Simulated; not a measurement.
Values are calculated unless marked as measured or tabulated.
La12+, 45 electrons, occupied as [Ar] 3d10 4s2 4p(1/2: 1, 3/2: 4) 4d10 (not the ground configuration).

Level of theory: Dirac Kohn-Sham, BLYP, spin-unpolarised, spherical densities, finite nucleus; Fermi nuclear charge, rms radius 4.855 fm (a radial shooting solver on a logarithmic mesh with Libxc functionals).

Energy parts (eV):
part                      energy
total                 -229989.06
kinetic                246131.15
electron-nucleus      -550313.76
Hartree                 79577.25
exchange-correlation    -5383.70

Orbitals (lengths in bohr, moments of r in powers of bohr; r(max) is where P^2 peaks; r(90%) holds 90 % of the orbital's charge):
| orbital | occ. | eigenvalue (eV) | <r^2> | <r^4> | r(max) | r(90%) |
|---|---|---|---|---|---|---|
| 1s1/2 | 2 | -38932.95 | 0.0008536 | 1.918e-06 | 0.01607 | 0.0452 |
| 2s1/2 | 2 | -6368.129 | 0.01355 | 0.0003174 | 0.09108 | 0.166 |
| 2p1/2 | 2 | -6019.062 | 0.009952 | 0.0002002 | 0.06947 | 0.148 |
| 2p3/2 | 4 | -5605.457 | 0.01122 | 0.0002476 | 0.07464 | 0.156 |
| 3s1/2 | 2 | -1520.089 | 0.09264 | 0.01301 | 0.2604 | 0.418 |
| 3p1/2 | 2 | -1372.732 | 0.08743 | 0.01215 | 0.2470 | 0.412 |
| 3p3/2 | 4 | -1291.935 | 0.09502 | 0.01426 | 0.2583 | 0.429 |
| 3d3/2 | 4 | -1033.574 | 0.07809 | 0.01101 | 0.2079 | 0.403 |
| 3d5/2 | 6 | -1016.261 | 0.08024 | 0.01157 | 0.2111 | 0.408 |
| 4s1/2 | 2 | -458.7246 | 0.4679 | 0.3147 | 0.6043 | 0.923 |
| 4p1/2 | 1 | -403.7854 | 0.4957 | 0.3613 | 0.6134 | 0.958 |
| 4p3/2 | 4 | -385.7782 | 0.5328 | 0.4164 | 0.6365 | 0.992 |
| 4d3/2 | 4 | -294.8026 | 0.6081 | 0.5743 | 0.6542 | 1.08 |
| 4d5/2 | 6 | -291.5166 | 0.6211 | 0.5982 | 0.6615 | 1.09 |

The highest occupied level is 4d5/2 at -291.52 eV. The electron density at the nucleus is 3.516e+05 e/bohr^3. The density falls to 0.001 e/bohr^3 at r = 1.92 bohr.

Cost: the calculation behind this took 0.14 s (wall time) on one thread (processor not recorded).
